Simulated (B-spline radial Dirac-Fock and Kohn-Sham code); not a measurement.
## Elastic scattering of 5 keV electrons by atomic livermorium

Method: relativistic (Dirac) partial waves in the static field of the Dirac-Fock atom with Furness-McCarthy exchange, without polarisation or absorption potentials. Computed with a radial finite-basis atomic code.

```
θ (°)  dσ/dΩ (Å²/sr)  Sherman function
    0            121             0.000
   10           2.02             0.000
   20          0.295             0.019
   30         0.0975            -0.031
   40         0.0462            -0.091
   50         0.0287             0.044
   60         0.0179             0.236
   70        0.00982             0.202
   80        0.00649            -0.293
   90        0.00818            -0.415
  100         0.0115            -0.144
  110         0.0119             0.111
  120        0.00776             0.375
  130        0.00242             0.768
  140        0.00258            -0.431
  150         0.0129            -0.312
  160         0.0315            -0.160
  170         0.0496            -0.069
  180         0.0571             0.000
```

Question: What integrated cross sections go with this distribution?

Answer: The total elastic cross section is 1.81 Å², the first transport cross section 0.172 Å² and the second, weighted with (3/2) sin²θ, 0.209 Å². The mean deflection is ⟨1 − cos θ⟩ = 0.0953, and 3.9 % of the collisions scatter beyond 90°.

On this grid of angles the cross section has minima near 80°, 130°.

Phase shifts modulo π (rad) for κ = −1 to −5: 1.425, -1.030, 0.323, -1.216, 0.699.
